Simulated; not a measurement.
Co3+, configuration [Ar] 3d6. All-electron calculation, Dirac Kohn-Sham, SOGGA, spin-unpolarised, spherical densities, point nucleus; open shells fill j = l - 1/2 first. Program: a radial shooting solver on a logarithmic mesh with Libxc functionals.

Normalised radial functions P(r) = r R(r) (large component), r in bohr:

r,2p1/2
0.00186,0.0034
0.002422,0.0052
0.003154,0.0081
0.00414,0.0128
0.00539,0.0203
0.007019,0.0321
0.00914,0.0510
0.012,0.0820
0.01562,0.1293
0.02034,0.2018
0.02649,0.3103
0.03477,0.4728
0.04527,0.6916
0.05895,0.9747
0.07676,1.3097
0.1007,1.6656
0.1312,1.9438
0.1708,2.0560
0.2224,1.9216
0.292,1.5233
0.3802,0.9974
0.495,0.5121
0.6446,0.1937
0.8394,0.0499
1.102,0.0075
1.435,0.0006
1.868,0.0000
2.432,0.0000
3.193,0.0000
4.157,0.0000
5.413,0.0000
7.049,0.0000

2p1/2: eigenvalue -818.01 eV, 0 radial nodes, <r> = 0.223 bohr, 90 % of the charge inside 0.366 bohr.

The run behind this took 0.12 s (wall time) on one thread (processor not recorded).
